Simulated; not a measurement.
The numbers below are computed, except where a source is named.
All-electron atom: Og in [Rn] 5f14 6d10 7s2 7p6 (a chosen configuration; the ground configuration is not known). Level of theory: scalar-relativistic Kohn-Sham, PBE, spin-unpolarised, spherical densities, finite nucleus; Fermi nuclear charge, rms radius 6.14 fm (estimated from 0.836 A^(1/3) + 0.57 fm) (a radial shooting solver on a logarithmic mesh with Libxc functionals).

Normalised radial functions P(r) = r R(r), r in bohr:

r,6s,7p
0.0006835,0.1685,0.0016
0.0009413,0.1909,0.0026
0.001286,0.2109,0.0042
0.001757,0.2261,0.0066
0.002419,0.2317,0.0105
0.003305,0.2209,0.0162
0.004552,0.1847,0.0250
0.006219,0.1165,0.0371
0.008564,0.0089,0.0533
0.0117,-0.1243,0.0716
0.01598,-0.2535,0.0875
0.02201,-0.3165,0.0907
0.03007,-0.2307,0.0665
0.04141,0.0389,0.0033
0.05657,0.3514,-0.0794
0.07791,0.4037,-0.1227
0.1064,-0.0191,-0.0513
0.1454,-0.5433,0.1049
0.2002,-0.3511,0.1558
0.2736,0.5276,-0.0361
0.3767,0.7229,-0.2287
0.5147,-0.3822,-0.0552
0.7088,-1.3512,0.2950
0.9683,-1.1081,0.2664
1.323,-0.4313,-0.1835
1.822,-0.0771,-0.6153
2.489,-0.0062,-0.6902
3.427,-0.0002,-0.4830
4.682,0.0000,-0.2318
6.448,0.0000,-0.0721
8.809,0.0000,-0.0136

6s: eigenvalue -221.73 eV, 5 radial nodes at r = 0.00876, 0.0399, 0.105, 0.229, 0.471 bohr, <r> = 0.803 bohr, 90 % of the charge inside 1.12 bohr. 7p: eigenvalue -7.114 eV, 5 radial nodes at r = 0.0420, 0.119, 0.262, 0.540, 1.18 bohr, <r> = 2.70 bohr, 90 % of the charge inside 3.99 bohr.

Timing: the run behind this needed 0.3 s on one thread (processor not recorded).
